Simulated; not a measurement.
Molecule: C5H12O, net charge 0, singlet state. 
Coordinates optimised at B3LYP-D3(BJ)/def2-TZVP:
SMILES: CCC[C@H](C)O
```xyz
18

C     -2.7078    -0.6533    -0.4154
C     -1.5179     0.0262     0.2558
C     -0.2222    -0.1456    -0.5323
C      0.9870     0.5091     0.1175
C      2.2368     0.4064    -0.7456
O      1.1832    -0.1391     1.3803
H     -2.5390    -1.7282    -0.5173
H     -3.6239    -0.5148     0.1617
H     -2.8814    -0.2510    -1.4169
H     -1.3770    -0.3749     1.2610
H     -1.7252     1.0950     0.3754
H     -0.3435     0.2752    -1.5357
H     -0.0050    -1.2114    -0.6603
H      0.7579     1.5707     0.2909
H      3.0943     0.8693    -0.2502
H      2.0930     0.9136    -1.7019
H      2.4782    -0.6406    -0.9389
H      1.9499     0.2533     1.8107
```
Charge 0, spin multiplicity 1.

Basis-set convergence of Hartree-Fock and MP2 correlation energies (hartree) with the program. Correlated levels leave the core frozen unless marked. No spin-orbit coupling. No relativistic terms.

| basis | functions | E(HF) | E(corr, MP2) |
|---|---|---|---|
| cc-pVDZ | 144 | -271.20942 | -0.91225 |
| cc-pVTZ | 348 | -271.28987 | -1.12682 |
| cc-pVQZ | 690 | -271.30855 | -1.20043 |

Extrapolating the two largest sets (X = 3 and 4) as X^-3: E(corr) = (64·(-1.20043) - 27·(-1.12682))/37 = -1.2541 Eh, an estimate of the basis-set limit. The largest set recovers 95.7 % of it, the smallest 72.7 %.
